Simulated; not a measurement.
Program: an electronic-structure code.

Input:

```yaml
crystal:
  lattice:
    - [7.891312, 0.0, 0.0]
    - [3.945656, 6.834076, 0.0]
    - [0.0, 0.0, 18.443229]
  atoms:
    - { symbol: Ca, position: [0.1666667, 0.1666667, 0.0542204] }
    - { symbol: Ca, position: [0.6666667, 0.1666667, 0.0542204] }
    - { symbol: Ca, position: [0.1666667, 0.6666667, 0.0542204] }
    - { symbol: Ca, position: [0.6666667, 0.6666667, 0.0542204] }
    - { symbol: Ca, position: [-0.08418393, 0.28143841, 0.23632853] }
    - { symbol: Ca, position: [0.37925322, 0.30831357, 0.20527592] }
    - { symbol: Ca, position: [-0.10365415, 0.79664011, 0.22003082] }
    - { symbol: Ca, position: [0.39114124, 0.79720937, 0.21682128] }
    - { symbol: Ca, position: [-0.01300942, 0.01105557, 0.41743494] }
    - { symbol: Ca, position: [0.5434449, 0.00107617, 0.38162121] }
    - { symbol: Ca, position: [0.00158793, 0.48834421, 0.38767285] }
    - { symbol: Ca, position: [0.51334841, 0.52205937, 0.38498717] }
    - { symbol: Ca, position: [0.38890858, 0.33483595, 0.55654845] }
basis:
  ecutwfc: 420.0
kpoints:
  mp_grid: { grid: [2, 2, 1] }
hamiltonian:
  xc: pbesol
scf:
  occupations: { method: fermi_dirac, width: 0.05 }
  lower_state_search: "off"
  max_iter: 64
md:
  timestep: -0.5
  n_steps: 25
  ensemble: nvt_langevin
  temperature: 600.0
  initial_velocities: maxwell_boltzmann
  seed: 365258
  friction: 0.02
  constraints: [{ sites: [0, 1, 2, 3] }]
```

Run as:

```bash
$ dft run input.yaml --threads 2 --pin off --max-ram 5120MiB --backend cpu --events-out ev --progress --plain --runs-dir out
```

Task: Does this input run?

Result: The input was rejected before any iteration.

```
Error: invalid value for `md.timestep`: must be finite and > 0; got -0.5 fs
```

Timing: a run of the PBEsol dynamics calculation behind this (13 atoms in its input) lasted 0.01 s of wall time on 2 threads of Arm Neoverse V1. The host was shared with other jobs. The program was a development build.
